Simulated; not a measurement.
Results of a calculation; reference values are marked as such.
Species: Mt. Configuration: [Hg] 5f14 6p4 6d9 7s2 (a chosen configuration; the ground configuration is not known). Code: a radial shooting solver on a logarithmic mesh with Libxc functionals. Model: scalar-relativistic Kohn-Sham, r2SCAN, spin-polarised, spherical densities, finite nucleus; open shells are filled with parallel spins first (spin-orbit coupling, left out, can overturn this in heavy ions); meta-GGA in the generalised Kohn-Sham scheme; Fermi nuclear charge, rms radius 6.02 fm (estimated from 0.836 A^(1/3) + 0.57 fm).

Unscreened Slater integrals over Kohn-Sham orbitals (eV). They are taken over the spin-up orbitals.

integral     value
F0(6d,6d)   13.405
F2(6d,6d)   7.0393
F4(6d,6d)   4.6845
F0(6d,7s)   10.829
G2(6d,7s)   3.7372
F0(6d,5f)   16.922
F2(6d,5f)   5.0028
F4(6d,5f)   2.4941
G1(6d,5f)   1.7862
G3(6d,5f)   1.5788
G5(6d,5f)   1.2659
F0(7s,7s)   9.5582
F0(7s,5f)   12.291
G3(7s,5f)  0.53278
F0(5f,5f)   31.829
F2(5f,5f)   16.183
F4(5f,5f)   10.765
F6(5f,5f)   7.9886

Derived for the open shells (J is the average intra-shell exchange parameter used in DFT+U). 6d: Racah B = F2/49 - 5 F4/441 = 0.09055 eV, C = 35 F4/441 = 0.3718 eV, C/B = 4.11, F4/F2 = 0.665, J = (F2 + F4)/14 = 0.8374 eV.

Time and hardware: the calculation behind this needed 0.35 s (wall time) on one thread (processor not recorded).
